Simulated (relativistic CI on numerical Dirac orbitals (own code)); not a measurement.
Level scheme of Bh⁶⁶⁺

Calculated at this level of theory: Dirac-Coulomb-Breit CI, separate exchange-only KLI orbitals for each configuration, model QED (radiative potential, 1s self-energy scaled to tabulated hydrogen-like ionisation energies), unscaled Slater integrals (own radial code, finite nucleus).

CI space (outside the closed core [Ar] 3d10): 4s²4p⁶4d⁵, 4s²4p⁶4d⁴4f, 4s²4p⁵4d⁶, 4s²4p⁵4d⁵4f, 4s4p⁶4d⁶, 4s4p⁶4d⁵4f, 4s²4p⁶4d³4f5s, 4s²4p⁶4d⁴5s, 4s²4p⁶4d⁴5p, 4s²4p⁶4d⁴5d, 4s²4p⁵4d⁵5s, 4s²4p⁶4d⁴5f, 4s²4p⁶4d³5s5p, 4s²4p⁶4d⁴5g, 4p⁶4d⁶4f, 4s4p⁶4d⁴4f5s, 4s²4p⁶4d⁴6s, 4p⁶4d⁷, 4p⁵4d⁸, 4p⁵4d⁷4f, 4s²4p⁶4d³5s², 4s²4p⁶4d²4f5s², 4s²4p⁵4d³4f5s², 4s4p⁶4d³4f5s². Double excitations out of closed p, d and f shells are left out; levels of such configurations are missing from the list, as are those of other unlisted configurations, and high levels can miss mixing partners. These lack a partner that the ground configuration has and come out too high: 4s²4p⁵4d⁵5s.

The lowest level is 4s²4p⁶4d⁵ ²D5/2, with 28 % of that term; Hund's rules for 4s²4p⁶4d⁵ give ⁶S with J = 5/2, of which the calculation keeps J, while another term leads.

| No. | Configuration | Term | J | E (eV) | % | Next component (%) | Landé g | Lifetime (s) |
| --- | --- | --- | --- | --- | --- | --- | --- | --- |
| 1 | 4s²4p⁶4d⁵ | ²D | 5/2 | 0.000 | 28 | 21 ⁴P | 1.217 |  |
| 2 | 4s²4p⁶4d⁵ | ⁶S | 5/2 | 114.711 | 28 | 25 ⁴P | 1.310 | 4.48e-08 |
| 3 | 4s²4p⁶4d⁵ | ⁴G | 7/2 | 122.262 | 28 | 26 ²F | 1.168 | 1.04e-07 |
| 4 | 4s²4p⁶4d⁵ | ²H | 11/2 | 123.229 | 47 | 27 ⁴G | 1.086 |  |
| 5 | 4s²4p⁶4d⁵ | ⁴D | 3/2 | 123.947 | 37 | 25 ⁴P | 1.105 | 5.16e-08 |
| 6 | 4s²4p⁶4d⁵ | ²G | 9/2 | 127.231 | 38 | 22 ⁴F | 1.124 | 5.52e-05 |
| 7 | 4s²4p⁶4d⁵ | ²D | 5/2 | 130.477 | 42 | 22 ²F | 1.116 | 4.06e-06 |
| 8 | 4s²4p⁶4d⁵ | ²F | 7/2 | 132.859 | 39 | 38 ²G | 1.051 | 2.52e-06 |
| 9 | 4s²4p⁶4d⁵ | ²S | 1/2 | 134.205 | 37 | 30 ⁴P | 1.681 | 1.49e-05 |
| 10 | 4s²4p⁶4d⁵ | ²D | 3/2 | 147.484 | 67 | 15 ⁴F | 0.808 | 8.17e-07 |
| 11 | 4s²4p⁶4d⁵ | ⁶S | 5/2 | 236.205 | 40 | 25 ⁴G | 1.346 | 2.49e-08 |
| 12 | 4s²4p⁶4d⁵ | ⁴D | 7/2 | 242.498 | 52 | 43 ⁴G | 1.206 | 4.20e-08 |
| 13 | 4s²4p⁶4d⁵ | ⁴G | 11/2 | 242.752 | 51 | 48 ²I | 1.092 | 6.29e-08 |
| 14 | 4s²4p⁶4d⁵ | ⁴G | 9/2 | 244.153 | 66 | 33 ²G | 1.140 | 6.28e-08 |
| 15 | 4s²4p⁶4d⁵ | ²I | 13/2 | 246.458 | 99 | 1 4s²4p⁵4d⁵4f ²I | 1.065 | 3.26e-07 |
| 16 | 4s²4p⁶4d⁵ | ⁴D | 1/2 | 247.843 | 79 | 19 ²S | 0.398 | 3.34e-08 |
| 17 | 4s²4p⁶4d⁵ | ²F | 5/2 | 249.507 | 42 | 33 ⁴D | 1.015 | 4.66e-08 |
| 18 | 4s²4p⁶4d⁵ | ⁴P | 3/2 | 249.674 | 54 | 36 ⁴F | 1.153 | 2.72e-08 |
| 19 | 4s²4p⁶4d⁵ | ²H | 9/2 | 253.735 | 52 | 47 ⁴F | 1.100 | 4.40e-08 |
| 20 | 4s²4p⁶4d⁵ | ²G | 7/2 | 254.921 | 61 | 36 ²F | 0.981 | 1.33e-07 |
| 21 | 4s²4p⁶4d⁵ | ²D | 3/2 | 256.231 | 80 | 19 ⁴D | 0.865 | 1.03e-07 |
| 22 | 4s²4p⁶4d⁵ | ⁴F | 5/2 | 256.802 | 66 | 26 ²D | 1.050 | 3.90e-08 |
| 23 | 4s²4p⁶4d⁵ | ⁴P | 1/2 | 261.504 | 52 | 45 ²P | 1.731 | 5.83e-08 |
| 24 | 4s²4p⁶4d⁵ | ²G | 7/2 | 261.663 | 49 | 30 ²F | 1.024 | 8.41e-08 |
| 25 | 4s²4p⁶4d⁵ | ²G | 9/2 | 267.294 | 81 | 9 ²H | 1.099 | 1.58e-07 |
| 26 | 4s²4p⁶4d⁵ | ²P | 3/2 | 277.424 | 74 | 23 ²D | 1.175 | 1.52e-07 |
| 27 | 4s²4p⁶4d⁵ | ²D | 5/2 | 281.325 | 83 | 9 ²F | 1.174 | 1.01e-07 |
| 28 | 4s²4p⁶4d⁴4f | ⁴G° | 5/2 | 344.565 | 29 | 25 ²F° | 0.835 | 7.80e-11 |
| 29 | 4s²4p⁶4d⁵ | ⁴P | 5/2 | 366.433 | 32 | 24 ²F | 1.269 | 1.80e-08 |
| 30 | 4s²4p⁶4d⁵ | ²F | 7/2 | 373.186 | 28 | 25 ⁴F | 1.177 | 2.58e-08 |
| 31 | 4s²4p⁶4d⁵ | ²H | 11/2 | 374.238 | 52 | 26 ²I | 1.074 | 3.43e-08 |
| 32 | 4s²4p⁶4d⁵ | ⁴D | 3/2 | 375.308 | 33 | 26 ²D | 1.040 | 2.08e-08 |
| 33 | 4s²4p⁶4d⁵ | ²G | 9/2 | 378.661 | 46 | 21 ⁴F | 1.116 | 3.61e-08 |
| 34 | 4s²4p⁶4d⁵ | ²D | 5/2 | 382.127 | 53 | 23 ²F | 1.107 | 3.41e-08 |
| 35 | 4s²4p⁶4d⁵ | ²G | 7/2 | 384.319 | 45 | 38 ²F | 1.028 | 3.57e-08 |
| 36 | 4s²4p⁶4d⁵ | ²S | 1/2 | 387.931 | 40 | 35 ²P | 1.480 | 3.57e-08 |
| 37 | 4s²4p⁶4d⁴4f | ²F° | 7/2 | 391.957 | 17 | 16 ⁴F° | 1.151 | 4.69e-12 |
| 38 | 4s²4p⁶4d⁵ | ²D | 3/2 | 400.703 | 73 | 14 ²P | 0.837 | 3.08e-08 |
| 39 | 4s²4p⁵4d⁶ | ⁴G° | 11/2 | 419.026 | 44 | 25 ⁶F° | 1.249 | 3.26e-11 |
| 40 | 4s²4p⁵4d⁶ | ²D° | 5/2 | 424.254 | 32 | 22 ⁴P° | 1.229 | 2.96e-11 |
| 41 | 4s²4p⁵4d⁶ | ⁴F° | 9/2 | 427.192 | 39 | 25 ²G° | 1.231 | 2.94e-11 |
| 42 | 4s²4p⁵4d⁶ | ⁴D° | 7/2 | 428.848 | 32 | 22 ²F° | 1.237 | 2.86e-12 |
| 43 | 4s²4p⁵4d⁶ | ²P° | 1/2 | 434.052 | 42 | 21 ⁴D° | 1.102 | 3.03e-11 |
| 44 | 4s²4p⁵4d⁶ | ²D° | 5/2 | 441.610 | 18 | 14 ²F° | 1.165 | 1.45e-12 |
| 45 | 4s²4p⁵4d⁶ | ⁴D° | 7/2 | 441.724 | 28 | 25 ²F° | 1.201 | 3.17e-12 |

Energies count from the lowest computed level; ° marks odd parity; lifetimes are radiative, by E1, M1, E2, M2, E3 decay to levels of this space only; some are left blank where a channel outside the calculation adds to the decay or the decay crosses a small, uncertain gap.

The mean weight of the leading LS term, summed over parents, in these 45 levels is 48 %, and that of the leading jj configuration (from the same eigenvectors) 97 %, so jj coupling describes them better and the LS labels are nominal.

At this charge energies of transitions that change n are usually good to better than 1 %, and those within a shell (Δn = 0) to a few per cent.

LS names give the leading component of a level, which can be under half, so a name can repeat, a term be missing and a line seem to break the LS rules.

Time and hardware: the calculation behind this took 13 s of wall time on one thread of Arm Neoverse V2. The host was shared with other jobs, which can slow a run.
